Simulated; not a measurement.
All-electron atom: Cn in [Rn] 5f14 6d10 7s2 (a chosen configuration; the ground configuration is not known).

Method: non-relativistic Kohn-Sham, exchange-only LDA, spin-polarised, spherical densities, point nucleus; relativity is left out, which matters for an element this heavy; computed with a radial shooting solver on a logarithmic mesh with Libxc functionals.

Energy parts (hartree):
part                   energy
total             -40918.1951
kinetic            40918.1951
electron-nucleus  -97024.7434
Hartree            15763.8950
exchange            -575.5418

Orbitals (lengths in bohr, moments of r in powers of bohr):
orbital  occ.  eigenvalue (hartree)      <r>      <r^2>
1s          2             -5551.381  0.01349  0.0002429
2s          2             -1002.276  0.05605   0.003677
2p          6             -976.1400  0.04715   0.002685
3s          2             -269.9067   0.1375    0.02151
3p          6             -256.5093   0.1298    0.01943
3d         10             -231.3774   0.1116    0.01444
4s          2             -75.96515   0.2838    0.09048
4p          6             -69.35106   0.2806    0.08906
4d         10             -56.88577   0.2716    0.08444
4f         14             -39.29930   0.2499    0.07173
5s          2             -18.40758   0.5543     0.3427
5p          6             -15.51001   0.5671     0.3602
5d         10             -10.23292   0.5978     0.4040
5f         14              -3.47239   0.6803     0.5356
6s          2              -2.84751    1.163      1.506
6p          6              -1.88898    1.263      1.789
6d         10              -0.41123    1.674      3.256
7s          2              -0.15327    3.441      13.58

The highest occupied level is 7s at -4.171 eV. The electron density at the nucleus is 1.02e+06 e/bohr^3.

The run behind this took 0.39 s of wall time on one thread (processor not recorded).
